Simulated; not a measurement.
Results of a calculation; reference values are marked as such.
Ne+, configuration [He] 2s1.75 2p5.25 (fractional occupations, a model configuration).

Code: a radial shooting solver on a logarithmic mesh with Libxc functionals. Model: non-relativistic Kohn-Sham, PBE, spin-polarised, spherical densities, point nucleus; open shells are filled with parallel spins first.

Energy parts (hartree):
part                      energy
total                 -127.84516
kinetic                127.57505
electron-nucleus      -302.38972
Hartree                 58.77682
exchange-correlation   -11.80731

Orbitals (lengths in bohr, moments of r in powers of bohr; <r^-3> diverges for s and p1/2):
| orbital | occ. | eigenvalue (hartree) | <r^-3> |
|---|---|---|---|
| 1s up | 1 | -31.33322 | - |
| 1s down | 1 | -31.29951 | - |
| 2s up | 1 | -2.07709 | - |
| 2s down | 0.75 | -2.00075 | - |
| 2p up | 3 | -1.22220 | 12.92 |
| 2p down | 2.25 | -1.14781 | 12.61 |

The highest occupied level is 2p down at -31.234 eV. The electron density at the nucleus is 620 e/bohr^3. Virial ratio -V/T = 2.00212. Summed over all electrons, <r^2> = 6.961 bohr^2, which gives a Langevin (diamagnetic) susceptibility term of -5.51 x 10^-6 cm^3/mol. Spin moment in Bohr magnetons: 1. The density falls to 0.001 e/bohr^3 at r = 2.64 bohr. The spin density at the nucleus is 4.526 e/bohr^3 (1s -0.192, 2s 4.719), a Fermi contact field of 237 T.

Time and hardware: the run behind this took 0.08 s on one thread of AMD EPYC 7R43. The host was shared, so the time is rough.
